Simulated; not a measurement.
Question: The table gives one normalised radial function P(r) = r R(r) of Pa42+ in [Kr] 4d10 4f3 (r in bohr). Calculated with a radial shooting solver on a logarithmic mesh with Libxc functionals: scalar-relativistic Kohn-Sham, BLYP, spin-polarised, spherical densities, finite nucleus; open shells are filled with parallel spins first (spin-orbit coupling, left out, can overturn this in heavy ions); Fermi nuclear charge, rms radius 5.6995 fm.

r	P
0.00144	0.3757
0.001831	0.4295
0.002327	0.4842
0.002958	0.5358
0.003761	0.5784
0.004781	0.6029
0.006078	0.5974
0.007726	0.5472
0.009822	0.4363
0.01249	0.2519
0.01587	-0.0088
0.02018	-0.3264
0.02586	-0.6570
0.03287	-0.8798
0.04179	-0.8790
0.05312	-0.5485
0.06753	0.1046
0.08585	0.8654
0.1091	1.3113
0.1387	1.0175
0.1764	-0.0676
0.2242	-1.3955
0.285	-2.1331
0.3624	-1.8925
0.4606	-1.0853
0.5856	-0.3935
0.7444	-0.0836
0.9464	-0.0094

Which n and l does it have? It may be an empty orbital.

Answer: n = 4, l = 0: the number of nodes gives n - l - 1 = 3, the rise at small r (about r^(l+1), flatter next to the nucleus through relativity) gives l, and the extent must fit the shell. The curve is that of 4s down; the table hardly tells the two spins apart. 4s down: eigenvalue -2929.7 eV, 3 radial nodes at r = 0.0158, 0.0653, 0.174 bohr, <r> = 0.311 bohr, 90 % of the charge inside 0.441 bohr.

Cost: the run behind this took 0.2 s (wall time) on one thread (processor not recorded).
